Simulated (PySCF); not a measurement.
H$_{2}$BS, SMILES `B[S+]` (charge 1, multiplicity 3)

Level of theory: B3LYP-D3(BJ)/def2-TZVP (PySCF).

highest occupied spin orbital: -15.99 eV
total energy: -423.8706 Ha
cost: about 18 core-seconds (a rough figure)

```xyz
4

B     -0.2040     0.0068    -0.3886
S      1.6302    -0.0541     0.0079
H     -0.7012     1.0858    -0.3910
H     -0.7251    -1.0385    -0.6064
```
Charge +1, spin multiplicity 3.
